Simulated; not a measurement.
Values are calculated unless marked as measured or tabulated.
All-electron atom: Ne II in [He] 2s2 2p5. Level of theory: scalar-relativistic Kohn-Sham, PBEsol, spin-polarised, spherical densities, finite nucleus; open shells are filled with parallel spins first; Fermi nuclear charge, rms radius 3.0055 fm (a radial shooting solver on a logarithmic mesh with Libxc functionals).

Unscreened Slater integrals over Kohn-Sham orbitals (hartree). They are taken over the spin-up orbitals.

F0(2p,2p): 1.0595
F2(2p,2p): 0.47543
F0(2p,2s): 1.0529
G1(2p,2s): 0.63528
F0(2p,1s): 1.5267
G1(2p,1s): 0.17651
F0(2s,2s): 1.0553
F0(2s,1s): 1.5014
G0(2s,1s): 0.11238
F0(1s,1s): 5.9527

Derived for the open shells (J is the average intra-shell exchange parameter used in DFT+U). 2p: J = F2/5 = 0.09509 hartree.

Cost: the run behind this needed 0.08 s (wall time) on one thread (processor not recorded).
